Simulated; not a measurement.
A nudged elastic band was laid between two geometries of C$_{2}$H$_{3}$NSi (7 atoms, charge 0, multiplicity 1).

These are results of UKS revPBE-D4/def2-SVP, not measurements.

```yaml
movable_images: 5
climbing_image: yes
spring: 5.0 eV/Å²
optimiser: quadratic models (default)
start_path: through a guess of the saddle point
force_threshold: 0.05 eV/Å
iteration_limit: 60
end_points: relaxed
```

First end point:

```xyz
7
Properties=species:S:1:pos:R:3
Si -0.527 1.272 -0.603
C 0.058 -0.289 -0.023
C 0.914 -1.181 0.642
N 0.415 -1.682 -0.438
H -1.664 1.146 -1.574
H -0.790 2.211 0.539
H 1.594 -1.476 1.457
```

Last end point:

```xyz
7
Properties=species:S:1:pos:R:3
Si -0.588 1.060 -0.194
C 0.397 -0.236 0.448
C 0.699 -2.548 -0.621
N 0.558 -1.469 -0.122
H -1.361 0.926 -1.462
H -0.653 2.346 0.557
H 0.948 -0.079 1.393
```

**Question.** What changes between the two ends?

**Answer.** Bonds broken: C2–C3, C3–H7. Bonds formed: C2–H7.

**Question.** Give the energies along the band, and the barrier.

**Answer.** It converged. The highest image is number 2 of 0 to 6, 42.1 kcal/mol above the first end and 62.8 kcal/mol above the last; the last end lies 20.7 kcal/mol below the first. Neighbouring images differ by up to 1.5 eV, so the band resolves the path poorly. A vibrational analysis at the climbing image gives one clearly imaginary mode, 459i cm⁻¹: a first-order saddle point. The orbitals stay closed-shell, which can raise the energy where a bond breaks towards radicals; this wasn't checked here.

```csv
image,path coordinate (Å),energy (kcal/mol),C2–C3 (Å),C3–H7 (Å),C2–H7 (Å)
0,0.00,0.0,1.40,1.10,2.44
1,0.77,7.8,1.39,1.08,2.27
2,1.54,42.1,1.69,1.15,1.69
3,2.18,25.0,1.87,1.77,1.16
4,2.83,-2.3,2.33,2.47,1.10
5,3.47,-17.9,2.54,3.01,1.11
6,4.12,-20.7,2.56,3.20,1.11
```

**Question.** What is the geometry of the highest image?

**Answer.** 
```xyz
7
Properties=species:S:1:pos:R:3:forces:R:3
Si -0.435 1.165 -0.526 0.00 0.00 0.00
C 0.062 -0.486 -0.149 0.01 0.00 -0.01
C 1.113 -1.545 0.640 0.00 0.03 -0.02
N 0.461 -1.744 -0.491 -0.01 -0.01 0.03
H -1.637 1.175 -1.427 0.00 0.00 0.00
H -0.588 1.998 0.713 0.00 0.00 0.00
H 1.023 -0.563 1.239 0.00 -0.02 0.01
```

The run took 2.4 min on 2 threads of Intel(R) Xeon(R) Platinum 8259CL CPU @ 2.50GHz (Skylake/Cascade Lake) (shared host), peak memory 0.19 GiB.
